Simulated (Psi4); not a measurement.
boron monoxide dimer (B$_{2}$O$_{2}$), singlet, at a GFN2-xTB geometry. Base run: M06-2X/6-311++G** (Psi4).

The Psi4 input:
```
memory 2 GB

molecule mol {
0 1
O    -0.000000   -0.000000   -1.997373
B    -0.000000   -0.000000   -0.809405
B     0.000000    0.000000    0.809405
O     0.000000    0.000000    1.997373
}

set {
  basis 6-311++g**
  reference rks
}

energy('m06-2x')
print_variables()
```

Each row names what was changed in the base input (with any setting that the change needs).

| change | ΔE vs base (mEh) | basis functions | orbitals kept | SCF cycles |
|---|---|---|---|---|
| base | 0.000 | 88 | 88 | 8 |
| s_orthogonalization = symmetric | 0.000 | 88 | 88 | 8 |
| s_tolerance = 1e-3 (with s_orthogonalization canonical) | 0.368 | 88 | 85 | 8 |
| s_orthogonalization = partialcholesky | 0.000 | 88 | 88 | 8 |
| s_tolerance = 1e-6 (with s_orthogonalization canonical) | 0.000 | 88 | 88 | 8 |
| s_tolerance = 1e-4 (with s_orthogonalization canonical) | 0.000 | 88 | 88 | 8 |
| s_tolerance = 1e-2 (with s_orthogonalization canonical) | (withheld) | 88 | (withheld) | 8 |
| s_tolerance = 1e-5 (with s_orthogonalization canonical) | 0.000 | 88 | 88 | 8 |
| puream = off | (withheld) | (withheld) | (withheld) | 8 |

### Question
What belongs in the gaps?

### Answer

- s_tolerance = 1e-2 (with s_orthogonalization canonical), ΔE vs base (mEh): 8.425
- s_tolerance = 1e-2 (with s_orthogonalization canonical), orbitals kept: 82
- puream = off, ΔE vs base (mEh): -2.219
- puream = off, basis functions: 92
- puream = off, orbitals kept: 92
